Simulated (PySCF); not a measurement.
A PySCF script (with the pyscf-properties extension) for the NMR shieldings of `InChI=1S/C2H8OSSi2/c1-2(4)6-3-5/h6H2,1,5H3`, on a GFN2-xTB geometry:

```python
import basis_set_exchange as bse
import numpy as np
from pyscf import gto, dft
from pyscf.prop import nmr

atoms = """
C    -1.893768   -0.320893    0.567199
C    -1.652456    1.050057    0.051126
S    -2.845165    2.159240    0.019896
Si    0.052785    1.538732   -0.627649
O     1.060319    0.355388   -0.186293
Si    2.402724   -0.537477    0.009605
H    -1.812189   -1.028897   -0.259518
H    -1.118410   -0.585644    1.285983
H    -2.878129   -0.413427    1.022506
H     0.492008    2.784168   -0.010732
H    -0.007079    1.590828   -2.086112
H     2.504437   -1.394572   -1.168563
H     2.157946   -1.293409    1.235876
H     3.536298    0.375458    0.124511
"""
names = dict.fromkeys(["C", "S", "Si", "O", "H"], "pcSseg-1")
basis = {el: gto.basis.parse(bse.get_basis(n, elements=[el], fmt="nwchem")) for el, n in names.items()}
mol = gto.M(atom=atoms, basis=basis, charge=0, verbose=0)
mf = dft.RKS(mol, xc="PBE0")
mf.grids.level = 2
mf.grids.alignment = dft.numint.BLKSIZE   # the property module wants whole blocks of grid points
mf.conv_tol = 1e-9
mf.kernel()

calc = nmr.RKS(mf)   # GIAO
C = mf.mo_coeff
Co = C[:, mf.mo_occ > 0]
resp = mf.gen_response(singlet=True, hermi=2)
def vind(x):   # induced exchange potential for any number of trial vectors
    d = np.einsum("pi,xij,qj->xpq", C, 2 * x.reshape(-1, C.shape[1], Co.shape[1]), Co, optimize=True)
    return np.einsum("xpq,pi,qj->xij", resp(d - d.transpose(0, 2, 1)), C, Co, optimize=True).ravel()
mo1, _ = nmr.rhf.solve_mo1(calc, with_cphf=vind)
sigma = calc.kernel(mo1)
for i, s in enumerate(sigma):   # ppm
    print("%2d %-2s %9.2f" % (i, mol.atom_pure_symbol(i), np.trace(s) / 3))
```

Problem. What are the results?

Solution. 
```
 0 C     133.54
 1 C    -146.78
 2 S    -834.23
 3 Si    405.21
 4 O     320.83
 5 Si    390.82
 6 H      28.20
 7 H      27.57
 8 H      28.17
 9 H      26.90
10 H      26.86
11 H      26.38
12 H      26.33
13 H      26.45
```

These numbers come from an equivalent density-fitted implementation of the same equations, which agrees with the script to about 0.01 ppm for H and up to a few tenths of a ppm for heavy atoms, so last digits may differ.

Problem. Turn these shieldings into chemical shifts. δ = σ(ref) − σ, references computed at the same level: 13C (σ = 186.93 ppm), 29Si (σ = 349.16 ppm), 1H (σ = 31.72 ppm) against TMS; CS2 for 33S (σ = 503.73 ppm); 17O (σ = 336.08 ppm) vs H2O.

Solution. Averaging equivalent atoms: C 1: 333.7; C 0: 53.4; S 2: 1338; Si 5: -41.7; Si 3: -56.1; O 4: 15.2; H 11/12/13: 5.33; H 9/10: 4.84; H 6/7/8: 3.74 ppm. Experimental scales use liquid or dissolved standards, which lie at an offset from isolated H2O (liquid H2O: subtract about 36 ppm).

Size and cost of the density-fitted run: 163 basis functions, 22 s wall time on 1 thread of an Arm Neoverse V1, shared host; peak memory 0.8 GiB.
